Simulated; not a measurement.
Results of a calculation; reference values are marked as such.
Species: Bh+. Configuration: [Rn] 5f13 6d4 7s1 7p2 (not the ground configuration).

Code: a radial shooting solver on a logarithmic mesh with Libxc functionals. Model: scalar-relativistic Kohn-Sham, PBE, spin-polarised, spherical densities, finite nucleus; open shells are filled with parallel spins first (spin-orbit coupling, left out, can overturn this in heavy ions); Fermi nuclear charge, rms radius 5.97 fm (estimated from 0.836 A^(1/3) + 0.57 fm).

Energy parts (eV):
total: -1128668.29
kinetic: 1439518.29
electron-nucleus: -2957137.37
Hartree: 405939.47
exchange-correlation: -16988.68

Orbitals (lengths in bohr, moments of r in powers of bohr):
| orbital | occ. | eigenvalue (eV) | <r^2> |
|---|---|---|---|
| 1s up | 1 | -169886.4 | 0.0001649 |
| 1s down | 1 | -169886.4 | 0.0001649 |
| 2s up | 1 | -33839.71 | 0.002412 |
| 2s down | 1 | -33839.56 | 0.002412 |
| 2p up | 3 | -26233.69 | 0.002397 |
| 2p down | 3 | -26233.55 | 0.002397 |
| 3s up | 1 | -8963.470 | 0.01559 |
| 3s down | 1 | -8963.193 | 0.01559 |
| 3p up | 3 | -6918.776 | 0.01808 |
| 3p down | 3 | -6918.475 | 0.01808 |
| 3d up | 5 | -5551.929 | 0.01533 |
| 3d down | 5 | -5551.636 | 0.01533 |
| 4s up | 1 | -2503.792 | 0.06995 |
| 4s down | 1 | -2503.529 | 0.06995 |
| 4p up | 3 | -1840.586 | 0.08629 |
| 4p down | 3 | -1840.358 | 0.08628 |
| 4d up | 5 | -1319.776 | 0.09305 |
| 4d down | 5 | -1319.512 | 0.09304 |
| 4f up | 7 | -817.8662 | 0.08544 |
| 4f down | 7 | -817.5287 | 0.08542 |
| 5s up | 1 | -631.0756 | 0.2754 |
| 5s down | 1 | -630.1904 | 0.2753 |
| 5p up | 3 | -413.5158 | 0.3631 |
| 5p down | 3 | -412.5275 | 0.3630 |
| 5d up | 5 | -228.1894 | 0.4744 |
| 5d down | 5 | -227.1309 | 0.4737 |
| 6s up | 1 | -117.5963 | 1.212 |
| 6s down | 1 | -115.7699 | 1.199 |
| 6p up | 3 | -62.4050 | 1.898 |
| 6p down | 3 | -59.7160 | 1.863 |
| 5f up | 7 | -57.7604 | 0.7830 |
| 5f down | 6 | -56.3936 | 0.7714 |
| 6d up | 4 | -19.7335 | 4.034 |
| 7s up | 1 | -19.7231 | 6.997 |
| 6d down | 0 | -16.0765 | 3.952 |
| 7s down | 0 | -15.8491 | 6.968 |
| 7p up | 2 | -9.9388 | 13.18 |

The highest occupied level is 7p up at -9.939 eV. The configuration is held as typed, so some empty levels lie below it. The density falls to 0.001 e/bohr^3 at r = 4.82 bohr. The electron density at the nucleus is 2.567e+07 e/bohr^3 (large components only). The spin density at the nucleus is 1072 e/bohr^3 (1s 1, 2s -8, 3s -9, 4s 17, 5s -30, 6s -111, 7s 1211). Summed over all electrons, <r^2> = 83.87 bohr^2, which gives a Langevin (diamagnetic) susceptibility term of -66.4 x 10^-6 cm^3/mol.

Run on one thread of a shared host, so times are rough (Arm Neoverse N1): 0.47 s of CPU time, 0.47 s wall, 14 iterations on 2398 mesh points.
